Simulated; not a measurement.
I24+, 29 electrons, occupied as [Ne] 3s2 3p5.75 3d10 4s1 5s0.25 (fractional occupations, a model configuration).

Calculated with a radial shooting solver on a logarithmic mesh with Libxc functionals: scalar-relativistic Kohn-Sham, r2SCAN, spin-unpolarised, spherical densities, finite nucleus; meta-GGA in the generalised Kohn-Sham scheme; Fermi nuclear charge, rms radius 4.75 fm.

Energy parts (hartree):
| part | energy |
|---|---|
| total | -6837.95007 |
| kinetic | 7189.68996 |
| electron-nucleus | -15681.95130 |
| Hartree | 1809.50275 |
| exchange-correlation | -155.19148 |

Orbitals (lengths in bohr, moments of r in powers of bohr; <r^-3> diverges for s and p1/2; r(max) is where P^2 peaks):
| orbital | occ. | eigenvalue (hartree) | <r^-3> | r(max) | <r^4> |
|---|---|---|---|---|---|
| 1s | 2 | -1243.138 | - | 0.01754 | 2.645e-06 |
| 2s | 2 | -216.3189 | - | 0.09896 | 0.0004460 |
| 2p | 6 | -197.0404 | 5798 | 0.07939 | 0.0003222 |
| 3s | 2 | -64.62618 | - | 0.2828 | 0.01766 |
| 3p | 5.75 | -58.30555 | 1157 | 0.2761 | 0.01812 |
| 3d | 10 | -49.03228 | 161.2 | 0.2279 | 0.01486 |
| 4s | 1 | -28.98515 | - | 0.6266 | 0.2987 |
| 4p | 0 | -26.68613 | 336.6 | 0.6424 | 0.3397 |
| 4d | 0 | -23.35739 | 45.45 | 0.6477 | 0.3849 |
| 4f | 0 | -20.02489 | 9.186 | 0.5710 | 0.3496 |
| 5s | 0.25 | -16.64299 | - | 1.136 | 2.471 |
| 6s | 0 | -10.32674 | - | 1.730 | 11.82 |

The highest occupied level is 5s at -452.88 eV. The configuration is held as typed, so some empty levels lie below it. The density falls to 0.001 e/bohr^3 at r = 1.77 bohr. Summed over all electrons, <r^2> = 2.669 bohr^2, which gives a Langevin (diamagnetic) susceptibility term of -2.11 x 10^-6 cm^3/mol.

Cost: the run behind this took 0.12 s of wall time on one thread (processor not recorded).
